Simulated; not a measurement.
Relaxed structures of C2H3NSi, closed shell (PBE0-D4/def2-TZVP; forces vanish, vibrations not checked; lower isomers may exist, and structures with a doubtful reference or unclear bonds are left out; Å). Computed with an electronic-structure code (basis: def2-TZVPP); correlated methods freeze the cores.

Task: Rank them by CCSD(T) energy, lowest first, and give each one's height above the lowest. Links in brackets join atoms within 1.22 times the sum of their covalent radii (1.1 for two metals). (An estimate is asked for; the value comes from the calculation.)
A.
C₂H₃NSi ([CH][N][Si][CH2])
```
7
angstrom
C -0.5087 1.0874 1.0933
C 0.3458 -1.5144 -1.3830
N 0.4775 -0.6100 -0.6903
Si 1.0490 0.9167 0.3423
H -1.3965 0.4811 0.9422
H -0.6501 1.8929 1.8117
H 0.2356 -2.3559 -2.0322
```
B.
C₂H₃NSi (C#CN=[SiH2])
```
7
angstrom
C -0.3158 1.0680 1.0023
C 0.1310 0.2877 0.1903
N 0.6676 -0.5186 -0.6716
Si 0.3755 -1.7395 -1.6427
H -0.9267 -2.4222 -1.8411
H -0.7100 1.7508 1.7141
H 1.4979 -2.2630 -2.4374
```
C.
C₂H₃NSi ([CH2][C][N][SiH])
```
7
angstrom
C -0.5361 1.0854 1.1041
C -0.2133 0.1711 0.2223
N 0.0922 -0.6620 -0.5853
Si 0.2671 -1.9302 -1.7040
H -1.5365 1.1176 1.5147
H 0.1955 1.8138 1.4270
H 1.7311 -1.5958 -1.9788
```

Result: By the calculation: C (0.000 eV), A (0.789 eV), B (1.012 eV). Heights count from the lowest.

No T1 diagnostic of these runs exceeds 0.020. The restricted Hartree–Fock reference is unstable towards an unrestricted one at one or more of these structures.

For scale, one of the runs: CCSD(T)/def2-TZVPP, 177 basis functions, launched by `dft run in.yaml --threads 2 --pin off --events-out ev --progress --plain --max-ram 4352MiB`. The run took 33 s on 2 CPU threads of an Arm Neoverse V2 (shared host), with 1.6 GiB of host memory at its peak.
